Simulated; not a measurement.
Results of a calculation; reference values are marked as such.
All-electron atom: U23+ in [Xe] 4f14 5d1.

Code: a radial shooting solver on a logarithmic mesh with Libxc functionals. Model: scalar-relativistic Kohn-Sham, LB94 model potential, spin-polarised, spherical densities, finite nucleus; open shells are filled with parallel spins first (spin-orbit coupling, left out, can overturn this in heavy ions); Fermi nuclear charge, rms radius 5.8571 fm.

Energy parts (hartree):
kinetic: 32712.9180
electron-nucleus: -68944.8472
Hartree: 8916.0490
(The LB94 potential has no energy functional, so no total or exchange-correlation energy is given.)

Orbitals (lengths in bohr, moments of r in powers of bohr; <r^-3> diverges for s and p1/2):
orbital,occ.,eigenvalue (hartree),<r^-3>,<1/r>
1s down,1,-4293.826,-,122.7
1s up,1,-4293.825,-,122.7
2s up,1,-820.6248,-,28.93
2s down,1,-820.6214,-,28.93
2p up,3,-685.9912,47790,24.20
2p down,3,-685.9887,47790,24.20
3s up,1,-222.6346,-,10.67
3s down,1,-222.6306,-,10.67
3p up,3,-185.2316,11600,9.341
3p down,3,-185.2276,11600,9.341
3d up,5,-152.6857,1292,8.673
3d down,5,-152.6785,1292,8.673
4s up,1,-71.45120,-,4.662
4s down,1,-71.44223,-,4.662
4p up,3,-59.21066,3060,4.110
4p down,3,-59.20462,3058,4.109
4d up,5,-46.84984,312.9,3.728
4d down,5,-46.84581,312.7,3.727
4f up,7,-33.77319,71.25,3.408
4f down,7,-33.77086,71.21,3.408
5s down,1,-30.22178,-,2.227
5s up,1,-30.21593,-,2.224
5p up,3,-26.02785,872.4,1.972
5p down,3,-26.02581,875.5,1.975
5d up,1,-21.49114,84.33,1.750
5d down,0,-21.48211,84.70,1.753

The highest occupied level is 5d up at -584.80 eV. The electron density at the nucleus is 6.775e+06 e/bohr^3 (large components only). The density falls to 0.001 e/bohr^3 at r = 1.63 bohr. The spin density at the nucleus is -10.90 e/bohr^3 (1s 0.61, 2s -6.66, 3s 6.84, 4s 7.78, 5s -19.46). Summed over all electrons, <r^2> = 9.705 bohr^2, which gives a Langevin (diamagnetic) susceptibility term of -7.69 x 10^-6 cm^3/mol.

Cost: the run behind this took 0.27 s on one thread (processor not recorded).
